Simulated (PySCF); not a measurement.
Indirect couplings

Cartesian coordinates in Å; atom numbers follow the order of the lines, from 1:
```xyz
14

Ge    0.004   -0.005    0.389
F     0.032   -0.008    2.148
C     1.864   -0.012   -0.165
H     2.392    0.853    0.261
H     1.941    0.037   -1.262
H     2.362   -0.930    0.179
C    -0.928    1.623   -0.112
H    -1.957    1.611    0.276
H    -0.969    1.722   -1.207
H    -0.409    2.501    0.299
C    -0.947   -1.619   -0.116
H    -1.974   -1.597    0.275
H    -0.437   -2.503    0.292
H    -0.992   -1.716   -1.212
```

Method: PBE/pcJ-1 (pcSseg-1 on Ge) (spin–dipole term only in couplings to heteroatoms)//PBE0-D3(BJ)/def2-SVP, PySCF 2.14; isolated molecule, single conformer, non-relativistic. Couplings are averaged over pairs made equivalent by symmetry, fast rotation or ring inversion, so a value needn't be that of the named pair in this geometry, while other rotamers aren't included; one pair stands for each set, and the list holds those of at least 0.8 Hz over up to four bonds.

Isotopes: 13C, 1H, 19F.

| pair | bonds | J (Hz) |
| --- | --- | --- |
| C3, H4 | 1 | 123.6 |
| F2, C3 | 2 | 3.0 |
| C3, C7 | 2 | ? |
| H4, H5 | 2 | -12.0 |
| F2, H4 | 3 | 4.7 |
| C3, H8 | 3 | ? |

**Question.** Estimate the withheld couplings, with signs.

**Answer.** 
- 2J(C3,C7) = 5.5 Hz
- 3J(C3,H8) = 1.3 Hz (mean over equivalent pairs that range from -0.7 to 4.8 Hz in this conformer)

Relativistic effects of the heavier atoms present are left out.

Timing: the PBE/pcJ-1 Ge:pcSseg-1 indirect spin-spin coupling run behind this (14 atoms in its input) took 21 s on one thread of AMD EPYC 9R45, with a peak memory of 0.86 GiB. The host was shared, so the time is rough.
